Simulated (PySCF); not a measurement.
Here is a job for PySCF.
```python
from pyscf import gto, scf, cc

mol = gto.Mole()
mol.atom = '''
    N    -0.000000   -0.000000   -1.033215
    P     0.000000    0.000000    0.482167
'''
mol.basis = '6-31g*'
mol.charge = -1
mol.spin = 1
mol.verbose = 4
mol.build()

mf = scf.UHF(mol)
mf.kernel()

mycc = cc.CCSD(mf, frozen=5)
mycc.kernel()
print('E(CCSD) = %.10f' % mycc.e_tot)
mf.analyze()
```

What is the computed SCF-reference HOMO energy (CCSD/6-31G* in PySCF)?

-0.03 eV

What is the computed number of basis functions (CCSD/6-31G*)?

32

What MP2 correlation energy does CCSD/6-31G* give?

-0.2598 Eh

Predict the total energy from CCSD/6-31G*.

-395.3692 Eh

These values belong to the state on which the SCF converged, which isn't shown to be the lowest. 6-31G* has no diffuse functions, which anions need, so a HOMO energy this close to zero doesn't tell whether the extra electron is bound. With `frozen=5`, one of phosphorus's three 2p orbitals is correlated while the other two are frozen, so the correlation and total energies are neither frozen-core nor all-electron values.
